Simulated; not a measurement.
One group Y is varied and pulled off as a radical: football cage [(HSn)11(YSn)O14(OH)6]2+, six-coordinate site. Gas-phase values, no solvent. Each species was relaxed from one start; no search for lower structures was made at this level. In the def2 sets, heavy atoms carry core potentials. Strings in code marks are SMILES.

All values below come from PBE0-D3(BJ)/def2-SVP // PBE-D3(BJ)/def2-SVP.

| species | HOMO (eV) | LUMO (eV) | vertical electron affinity (Delta-SCF) (eV) |
|---|---|---|---|
| Y = methyl (football cage [(HSn)11(methylSn)O14(OH)6]2+, six-coordinate site) | -13.21 | -7.45 | … |
| Y = tert-butyl | -12.20 | -7.38 | 6.37 |
| Y = vinyl (football cage [(HSn)11(vinylSn)O14(OH)6]2+, six-coordinate site) | … | -7.46 | … |
| Y = benzyl | -11.27 | -7.34 | 6.34 |

### Question
Complete the blanks.

### Answer

- Y = methyl (football cage [(HSn)11(methylSn)O14(OH)6]2+, six-coordinate site), vertical electron affinity (Delta-SCF) (eV): 6.42
- Y = vinyl (football cage [(HSn)11(vinylSn)O14(OH)6]2+, six-coordinate site), HOMO (eV): -12.86
- Y = vinyl (football cage [(HSn)11(vinylSn)O14(OH)6]2+, six-coordinate site), vertical electron affinity (Delta-SCF) (eV): 6.43
